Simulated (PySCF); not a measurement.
Isomers of C4H11GaS, from PBE0-D3(BJ)/def2-SVP geometry optimisation, gas phase in PySCF. One conformer each, no zero-point energy, no frequencies.

Question: Which isomer lies lower at this level?
A. `[CH2:1]=[CH:2][GaH2-:3][S+:4]([CH3:5])[CH3:6]` with C1–C2–Ga3–S4 -94°, C2–Ga3–S4–C5 56°: A = 2260, B = 1296, C = 1085 MHz, dipole 4.41 D
B. Ga(THT)H3 (`[H][Ga]([H])([H])<-[S]1CCCC1`): A = 3558, B = 1014, C = 981.5 MHz, dipole 5.08 D

Answer: B. That is Ga(THT)H3, `[H][Ga]([H])([H])<-[S]1CCCC1`, 22.8 kcal/mol below the other.

| SMILES | mapped SMILES | E (Eh) | relative (kcal/mol) | relative (kJ/mol) | dipole (D) |
| --- | --- | --- | --- | --- | --- |
| [H][Ga]([H])([H])<-[S]1CCCC1 | – | -2481.02773 | 0.0 | 0.0 | 5.08 |
| C=[CH][GaH2-][S+](C)C | [CH2:1]=[CH:2][GaH2-:3][S+:4]([CH3:5])[CH3:6] | -2480.99134 | 22.8 | 95.5 | 4.41 |

Time and hardware: two timed runs behind this (PBE0-D3(BJ)/def2-SVP geometry optimisation; inputs of 17 atoms) took 2.2 min of wall time each, on one thread of Arm Neoverse V1 (where recorded). Some hosts were shared, so the times are rough.
